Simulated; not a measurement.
A set of 12 reactions (ligand exchange), with CCSD(T)/CBS values in kJ/mol:

```csv
reaction,ΔE
`[OH][Ga]([Cl])[O][SiH3]` + `O[Si](O)(Cl)Cl` → `O[Si](Cl)(Cl)O[SiH3]` + `[OH][Ga]([OH])[Cl]`,-7.8
`F[Si](F)(F)Br` + `CC(C)(C)N` → `CC(C)(C)N[Si](F)(F)F` + HBr,6.7
`BCB(N)[SiH3]` + `OB(Cl)Cl` → `[SiH3]OB(Cl)Cl` + `BCBN`,-105.2
`CO[Si](Cl)(Cl)Cl` + `O[Si](F)(F)F` → `F[Si](F)(F)O[Si](Cl)(Cl)Cl` + CH₃OH,-3.2
`[SiH3][O][In]([Cl])[Cl]` + `[SiH3]C[AsH2]` → `[SiH3]C[AsH][SiH3]` + `[OH][In]([Cl])[Cl]`,72.9
`F[SiH]([AlH2])[GeH3]` + `SBS` → `[AlH2][S]BS` + `F[SiH2][GeH3]`,-107.9
`C[SiH2][SiH](Cl)Cl` + `[NH2][SnH3]` → `C[SiH2][NH][SnH3]` + `Cl[SiH2]Cl`,-62.2
`[NH2][AlH][Br]` + `CNC` → `C[N](C)[AlH][NH2]` + HBr,86.1
`CN[SiH](O)O` + `N[Si](F)(F)F` → `O[SiH](O)N[Si](F)(F)F` + CH₃NH₂,-9.8
`C[S][GeH3]` + `O[SiH](O)O` → `O[SiH](O)[O][GeH3]` + CH₃SH,7.9
`C=N[SiH2]N[SiH3]` + H₂S → `C=N[SiH2]S` + `N[SiH3]`,8.9
`N[SiH](F)[SiH2][SiH3]` + HCl → `F[SiH](Cl)[SiH2][SiH3]` + NH₃,-36.1
```

Gas-phase electronic energies from the program, PBE0-D4/def2-TZVP geometries. CBS: MP2 limit from def2 TZ/QZ plus the TZ coupled-cluster correction, frozen cores. This one scheme is used for every species. Functionals use def2-TZVPP. B3LYP here is the variant with VWN-RPA as its local correlation; programs differ in this. Elements past krypton have def2 core potentials. For As, Br, Ga, Ge, In, Sn outer-core shells are correlated without core-valence functions, which leaves a few kJ/mol of doubt a bond. Scalar relativity is left out up to krypton. Each species was taken in one conformer, which may not be the lowest.

(1) Give the mean, mean absolute and largest difference (level minus CCSD(T)/CBS, kJ/mol) for: r2SCAN-D4, B3LYP-D4, ωB97M-V, PBE, r2SCAN, PBE0, MP2/def2-TZVPP, SCS-MP2/def2-TZVPP, CCSD/def2-TZVPP, CCSD(T)/def2-TZVPP, MP2/def2-QZVPP, SCS-MP2/def2-QZVPP, MP2/CBS(def2), CCSD/CBS(def2). (An estimate is asked.)

The largest T1 diagnostic in the set is 0.014, for `[OH][In]([Cl])[Cl]` (customary mark 0.02).

CCSD(T)/CBS is a level of theory with its own doubt, and the functionals carry their triple-zeta basis error, so these figures describe this set and don't rank the functionals.

Results:

(1) Computed: 
```tsv
level	mean	mean absolute	largest
r2SCAN-D4	1.0	3.7	10.6
B3LYP-D4	-0.9	3.2	7.9
ωB97M-V	-0.2	0.9	-3.0
PBE	4.7	11.3	27.3
r2SCAN	1.4	4.2	10.4
PBE0	3.7	8.2	18.2
MP2/def2-TZVPP	-1.5	2.5	-9.3
SCS-MP2/def2-TZVPP	-1.8	4.1	-9.7
CCSD/def2-TZVPP	-0.1	3.2	-6.8
CCSD(T)/def2-TZVPP	-0.1	2.5	-4.9
MP2/def2-QZVPP	-1.7	2.9	-10.7
SCS-MP2/def2-QZVPP	-1.9	3.8	-11.4
MP2/CBS(def2)	-1.4	3.8	-11.5
CCSD/CBS(def2)	-0.1	1.7	-4.3
```

Wall times of runs on species here (2 to 19 atoms): PBE0-D4/def2-TZVPP single point (47 runs), 0.2 to 15 s each on 2 to 5 threads, plus one NVIDIA H100 GPU for 4 of the runs; B97M-V/def2-TZVPP single point (39 runs), 0.55 to 32 s each on 2 to 5 threads, plus one NVIDIA H100 GPU for 3 of the runs; MP2/def2-QZVPP single point (38 runs), 4.9 to 45 s each on 2 to 5 threads, plus one NVIDIA H100 GPU for 6 of the runs; PBE0-D4/def2-TZVP vibrational analysis (38 runs), 1.5 s to 5.1 min each on 2 to 4 threads, plus one NVIDIA H100 GPU for 2 of the runs. They ran on various AMD EPYC, Arm Neoverse and Intel Xeon processors (where recorded). Some hosts and some GPUs were shared with other jobs. The program was a development build.
